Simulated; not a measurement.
`C/N=C(\C)[SiH3]` + `OB(O)O` → `COB(O)O` + `C/N=C\[SiH3]`  (substitution at a C–C bond)

Isolated molecules relaxed with PBE0-D4/def2-TZVP; ΔE leaves out vibrations. CCSD(T)/CBS adds triple-zeta CCSD(T) − MP2 to the extrapolated MP2 energy (def2 sets, frozen cores). This one scheme is used for every species. Double bonds are as drawn, so ΔE can hold a change between cis and trans. Functionals use def2-TZVPP. B3LYP here is the variant with VWN-RPA as its local correlation; programs differ in this. Each species was taken in one conformer, which may not be the lowest.

```csv
level,ΔE (kcal/mol),difference from CCSD(T)/CBS
PBE0-D4,17.0,-0.3
ωB97X-V,16.1,-1.2
ωB97M-V,16.7,-0.6
B2PLYP,16.1,-1.2
B3LYP,14.9,-2.4
HF/def2-QZVPP,14.0,-3.3
MP2/def2-QZVPP,19.1,1.8
SCS-MP2/def2-QZVPP,17.3,0.0
HF/CBS(def2),14.0,-3.3
CCSD/CBS(def2),17.0,-0.3
CCSD(T)/CBS,17.3,0
```

Largest T1 diagnostic among the species: 0.012.

The D4 term adds +0.7 kcal/mol with B3LYP and +0.4 kcal/mol with PBE0; it sums over pairs of atoms, weighted by their polarisabilities, and B3LYP, whose exchange is more repulsive, gets the larger term. In def2-TZVPP, CCSD(T) changes the Hartree–Fock value by +2.6 kcal/mol (the triples alone add +0.3 kcal/mol) and MP2 changes it by +4.7 kcal/mol.

CCSD(T)/CBS has its own doubt, a few kJ/mol and more with outer-core shells, so smaller differences from it don't rank the levels.

Wall-clock times of runs on species here (7 to 14 atoms): PBE0-D4/def2-TZVPP single point (4 runs), 1.3 to 3.8 s each on 2 to 4 threads; CCSD(T)/def2-TZVPP single point (4 runs), 3.5 s to 8.3 min each on 2 to 4 threads, plus one NVIDIA H100 GPU for one of the runs. They ran on various AMD EPYC and Arm Neoverse processors. The hosts and some GPUs were shared, and the program was a development build.
